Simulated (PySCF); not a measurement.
## Telling isomers of C₆H₆FNO₂ apart by NMR

Calculated, not measured (PySCF 2.14): GIAO PBE0/pcSseg-1 shieldings, geometry from GFN2-xTB. One computed conformer, non-relativistic Hamiltonian, averaged over atoms made equivalent by symmetry, fast rotation or ring inversion, in vacuum.

References, each an isolated molecule treated in the same way: ¹H (σ = 31.72 ppm), ¹³C (σ = 186.93 ppm) against TMS. Splittings of carbon signals by F and P are missing where no couplings were computed. Where no couplings were computed, multiplicities follow the n + 1 count of equivalent neighbours, and m marks all less simple cases (inequivalent or close neighbours, rings, F or P nearby). Acid and N–H amide carbonyl carbons lie up to 10 ppm further downfield in solution (hydrogen bonding). Shifts are as computed. Against solution values, carbons near 30 ppm lie about +3 ppm off and those near 130 ppm about +5 ppm. Of 1211 compounds with measured shifts, 218 miss one by over three times the rms of a fit or turn the order of signals round; such compounds aren't used in these exercises. OH and NH positions are gas-phase values without hydrogen bonding to other molecules.

(1) Tabulate the signals of `O=CN[C@@H]1C=COC=C1F`, `COc1cc(F)cc[n+]1[O-]` and their relative energies.

(2) What is the quickest way to tell O=CN[C@@H]1C=COC=C1F from COc1cc(F)cc[n+]1[O-]?

Answers

(1) 
```tsv
SMILES	carbon types	δC	δH	E rel. (kcal/mol)
O=CN[C@@H]1C=COC=C1F	1×C 5×CH	159.4, 157.6, 148.9, 137.4, 110.2, 41.4	8.21 (d, 1H), 7.22 (m, 1H), 6.73 (d, 1H), 6.13 (m, 1H), 5.28 (m, 1H), 4.61 (br, 1H)	0.0
COc1cc(F)cc[n+]1[O-]	2×C 3×CH 1×CH3	167.6, 164.2, 147.6, 111.2, 109.1, 61.9	8.19 (m, 1H), 6.63 (m, 1H), 6.62 (m, 1H), 4.89 (s, 3H)	30.4
```

Energies are electronic energies at PBE0/pcSseg-1 on these geometries, without zero-point or thermal terms, each for the one conformer computed, which needn't be the lowest.

(2) Both give the same number of carbon signals, but DEPT or the intensities differ. The first has an allylic sp3 CH bonded to N at 41.4 ppm, the second a methyl carbon bonded to O (CH3) at 61.9 ppm. Their most deshielded carbons lie at 159.4 and 167.6 ppm.

Run times: of two timed runs behind this (PBE0/pcSseg-1 NMR shielding; inputs of 16 atoms), the shorter needed 32 s of wall time and the longer 45 s, on one thread of Arm Neoverse V1 (where recorded). Some hosts were shared with other jobs, which can slow a run.
